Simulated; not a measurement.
Task: These are the eigenvalues of the occupied orbitals of an atom or ion with whole-number occupations (Ry). Calculated with a radial shooting solver on a logarithmic mesh with Libxc functionals: scalar-relativistic Kohn-Sham, Wu-Cohen GGA, spin-polarised, spherical densities, finite nucleus; Fermi nuclear charge, rms radius of each element as measured or else 0.836 A^(1/3) + 0.57 fm.

| orbital | eigenvalue |
|---|---|
| 1s up | -10214.72 |
| 1s down | -10214.72 |
| 2s up | -1965.877 |
| 2s down | -1965.875 |
| 2p up | -1587.966 |
| 2p down | -1587.965 |
| 3s up | -507.8238 |
| 3s down | -507.7944 |
| 3p up | -404.6568 |
| 3p down | -404.6256 |
| 3d up | -324.9033 |
| 3d down | -324.8785 |
| 4s up | -134.7564 |
| 4s down | -134.7369 |
| 4p up | -101.1505 |
| 4p down | -101.1337 |
| 4d up | -70.78121 |
| 4d down | -70.76260 |
| 4f up | -39.87304 |
| 4f down | -39.84443 |
| 5s up | -30.91236 |
| 5s down | -30.82328 |
| 5p up | -20.17442 |
| 5p down | -20.06134 |
| 5d up | -9.84362 |
| 5d down | -9.71276 |
| 6s up | -4.43737 |
| 6s down | -4.32122 |
| 6p up | -1.97189 |
| 6p down | -1.88082 |
| 5f up | -0.51421 |
| 7s up | -0.40668 |
| 5f down | -0.38685 |
| 7p up | -0.13914 |

Which element is it, and in what charge state? The configuration may be excited. Open shells, if any, are filled with parallel spins first.

Result: Z = 99, einsteinium, charge 0: Es in [Rn] 5f11 7s1 7p1. The list shows which subshells hold electrons but not how many an open one holds; the 1s level, -5107.4 hartree, gives Z - s = 101.1 by -(Z - s)^2/2, which with screening and relativity narrows Z to a few neighbours, and the depths of the outer levels then fix element, charge and occupations together.

Cost: the run behind this took 0.51 s of wall time on one thread (processor not recorded).
